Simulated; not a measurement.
Reactions of C₂H₆FNSi, SMILES `C[SiH](F)C=N`.

Program: an electronic-structure code. Geometries: PBE0-D4/def2-TZVP. ΔE: electronic, gas phase. CBS: MP2 limit from def2 TZ/QZ plus the TZ coupled-cluster correction, frozen cores. This one scheme is used for every species. DFT in def2-TZVPP. Each species was taken in one conformer, which may not be the lowest.

```csv
reaction,CCSD/CBS(def2) (kcal/mol),B2PLYP (kcal/mol),ωB97M-V (kcal/mol),HF/CBS(def2) (kcal/mol)
`C[SiH](F)C=N` + `O[SiH](O)S` → `C[SiH](F)S[SiH](O)O` + `C=N`,-21.4,-20.8,-22.0,-19.9
`C[SiH](F)C=N` + `C#CO` → `C#COC` + `N=C[SiH2]F`,22.5,21.1,22.8,18.4
`C[SiH](F)C=N` + `OCS` → `N=C[SiH2]F` + `COCS`,19.9,18.4,19.7,17.4
`C[SiH](F)C=N` + `[F][AlH][SH]` → `N=[CH][Al]([F])[SH]` + `C[SiH2]F`,-0.9,-1.2,-0.8,-0.5
`C[SiH](F)C=N` + `O[SiH2]OCS` → `C[SiH](F)O[SiH2]O` + `N=CCS`,-50.0,-48.6,-47.6,-53.9
```

(1) Give the CCSD(T)/CBS values in the same order. (An estimate is asked.)

Largest T1 diagnostic: 0.013, for `C#CO`.

Answers

(1) The program gave: -21.9, 22.6, 19.7, -1.0, -48.9 kcal/mol.

Wall times of runs on species here: PBE0-D4/def2-TZVP vibrational analysis (9 runs), 10 s to 3.1 min each. They ran on 2 to 4 threads of various AMD EPYC, Arm Neoverse and Intel Xeon processors (where recorded). Some shared hosts; development build.
